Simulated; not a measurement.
`[SiH3]CO[SiH3]` + `[OH][Al]([F])[F]` → `[F][Al]([F])[O][SiH3]` + `CO[SiH3]`  (ligand exchange at the Si–C bond)

Isolated molecules relaxed with PBE0-D4/def2-TZVP; ΔE leaves out vibrations. CCSD(T)/CBS is the MP2 limit (def2-TZVPP, def2-QZVPP) plus CCSD(T) − MP2 in def2-TZVPP, frozen cores. Each species was taken in one conformer, which may not be the lowest.

```json
{"species": "`[SiH3]CO[SiH3]`", "CCSD(T)/CBS(def2) energy (Eh)": "-696.20330"}
{"species": "`[OH][Al]([F])[F]`", "CCSD(T)/CBS(def2) energy (Eh)": "-517.59653"}
{"species": "`[F][Al]([F])[O][SiH3]`", "CCSD(T)/CBS(def2) energy (Eh)": "-807.91715"}
{"species": "`CO[SiH3]`", "CCSD(T)/CBS(def2) energy (Eh)": "-405.93001"}
```

Question: Work out ΔE.

Answer: ΔE = (-807.91715) + (-405.93001) − (-696.20330) − (-517.59653) = -0.04733 Eh = -124.3 kJ/mol.

Largest T1 diagnostic among the species: 0.013.

In def2-TZVPP, CCSD(T) changes the Hartree–Fock value by +27.4 kJ/mol (the triples alone add +4.0 kJ/mol) and MP2 changes it by +25.5 kJ/mol. From PBE to PBE0 (25 % exact exchange), in def2-TZVPP and without D4, ΔE moves by −8.6 kJ/mol. Leaving LDA and LC-ωPBE aside and taking each functional with its dispersion term where it has one, the values, not all of them listed here, spread over 32.3 kJ/mol, from BHLYP-D4 to revPBE-D4.

Wall times of runs on species here (5 to 12 atoms): revPBE-D4/def2-TZVPP single point (4 runs), 0.85 to 4.3 s each; PBE0-D4/def2-TZVP vibrational analysis (4 runs), 28 s to 2.2 min each. They ran on 2 to 4 threads of AMD EPYC 7R13 or Arm Neoverse V2 (where recorded). Some hosts were shared, and the program was a development build.
